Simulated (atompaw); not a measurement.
# Plane-wave convergence, PAW (atompaw) potential for Li (Z = 3)

Li (Z = 3), PAW, made with atompaw 4.2.0.5 (LDA (PW92), scalar-relativistic). Core none, reference 1s2 2s1 2p0. Waves: 1s (bound): rc 0.75 bohr; 2s (bound): rc 3.00 bohr; 2p (bound, empty): rc 3.00 bohr; 2p channel at 0.62 Ry: rc 3.00 bohr. Local part: troulliermartins scheme with l = 2 at 0.5 Ry, radius 2.70 bohr. Core correction: none. Augmentation charge: sinc compensation charge, radius 2.20 bohr; PAW radius 3.00 bohr; waves and projectors: custom polynom gramschmidtortho.

The pseudo-atom Hamiltonian at the reference potential is diagonalised in spherical Bessel functions j_l(qr) that vanish at 20 bohr, with q² up to the cutoff. All-electron valence levels (Ry): 1s -3.7568, 2s -0.2112, 2p -0.0828.

Q: How do the lowest levels (Ry) of each channel move with the cutoff, and are there ghosts?

A:

```tsv
cutoff (Ry)	s #1	s #2	s #3	p #1	d #1	f #1	Σ f·Δε (mRy)
8	-0.3245	-0.2111	0.0064	-0.0827	0.0442	0.0993	6864.5
15	-2.2488	-0.2112	0.0063	-0.0828	0.0442	0.0993	3015.8
21	-3.0067	-0.2112	0.0063	-0.0828	0.0442	0.0993	1500.1
35	-3.5349	-0.2112	0.0063	-0.0828	0.0442	0.0993	443.7
50	-3.7056	-0.2112	0.0063	-0.0828	0.0442	0.0993	102.2
70	-3.7490	-0.2112	0.0063	-0.0828	0.0442	0.0993	15.4
90	-3.7558	-0.2112	0.0063	-0.0828	0.0442	0.0993	1.9
120	-3.7564	-0.2112	0.0063	-0.0828	0.0442	0.0993	0.7
400	-3.7567	-0.2112	0.0063	-0.0828	0.0442	0.0993	0.0
```

Result: no extra level below or beside the all-electron valence levels (s, p, d, f tested); 10 mRy is reached at 80 Ry and 1 mRy at 100 Ry.

The atompaw run behind this took 0.71 s of wall time on one thread (processor not recorded).
